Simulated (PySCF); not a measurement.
**Orbital picture of CaAt⁺**

PBE at R = 2.781 Å; Ca def2-SVP, At def2-SVP with ECP60; scalar-relativistic core potentials (PySCF 2.14). State: ¹Σ⁺ (singlet), closed shell. Only the outer orbitals are listed, counted within each symmetry, core potentials removing the inner ones.

```
orbital  occ.  ε (eV)  on Ca (%)   main shells (%)
     4π     2  -33.78        100          100 Ca p
     4π     2  -33.78        100          100 Ca p
     8σ     2  -33.62         99           99 Ca p
     9σ     2  -22.56          3           97 At s
    10σ     2  -11.11         23  76 At p, 12 Ca s
     5π     2  -10.20         12   88 At p, 9 Ca d
     5π     2  -10.20         12   88 At p, 9 Ca d
    11σ     0   -7.82         98  77 Ca s, 16 Ca d
     2δ     0   -7.06        100          100 Ca d
     2δ     0   -7.06        100          100 Ca d
```

Q: Which are the highest filled and the lowest empty level, where do they sit, and how wide is the gap?

A: Highest filled 5π at -10.20 eV (in %: 88 At p, 9 Ca d); lowest empty 11σ at -7.82 eV (in %: 77 Ca s, 16 Ca d); the gap at PBE is 2.38 eV.

The bond order (Mayer) is 1.58 and the ⟨S²⟩ is 0.000. The charge on Ca (Mulliken, basis-dependent) is 1.04 and the charge on Ca (Löwdin, basis-dependent) is 0.77. The dipole moment (positive dipole points towards At; it is taken about the centre of mass and depends on that origin) is -14.21 D, the polarisability along the bond is 91.0 bohr³ and the polarisability across the bond is 40.8 bohr³.

Spin–orbit coupling is left out, which matters for elements this heavy, above all for dissociation energies.
